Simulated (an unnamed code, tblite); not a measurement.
Cost and result up the ladder for Cu(PH3)(vinyl) (C2H6CuP) (10 atoms). Total charge 0; singlet. Geometry: r2SCAN-D4/def2-SVP.

```xyz
10

Cu    0.110   -0.249    0.291
P    -0.769   -0.179    2.289
H    -0.585    0.965    3.115
H    -0.402   -1.154    3.257
H    -2.178   -0.288    2.456
C     0.867   -0.308   -1.442
C     0.535    0.513   -2.458
H     1.644   -1.052   -1.694
H    -0.222    1.304   -2.358
H     0.999    0.448   -3.456
```

The unnamed code on 4 threads of Arm Neoverse V1 on a shared host; xTB runs through tblite. Times are rough, summed over both states, and most runs start from the orbitals of an earlier one. PBE0-D4/def2-TZVP serves as the yardstick here, not as an exact answer. The other state is a doublet.

The xTB rows come from tblite.

Run but left out: HF/def2-TZVP (charge +1 doublet: a determinant that CCSD turns far, T1 0.051); MP2/def2-TZVP (charge +1 doublet: ⟨S²⟩ 1.01, where a pure state has 0.75).

Raw xTB energies of ions are shifted by several eV.

```
                         level  functions  wall time
                      GFN2-xTB         32          -
                      GFN1-xTB         38          -
PBE-D4/def2-TZVP (with forces)        180      7.9 s
             PBE0-D4/def2-TZVP        180       17 s
           r2SCAN-D4/def2-TZVP        180       23 s
```

Question: Estimate what each level gives for the vertical IE (eV).

Answer: 
```csv
level,vertical IE (eV),difference from PBE0-D4/def2-TZVP (eV)
GFN2-xTB,11.78,3.84
GFN1-xTB,12.91,4.97
PBE-D4/def2-TZVP (with forces),7.98,0.04
PBE0-D4/def2-TZVP,7.94,0.00
r2SCAN-D4/def2-TZVP,7.89,-0.05
```
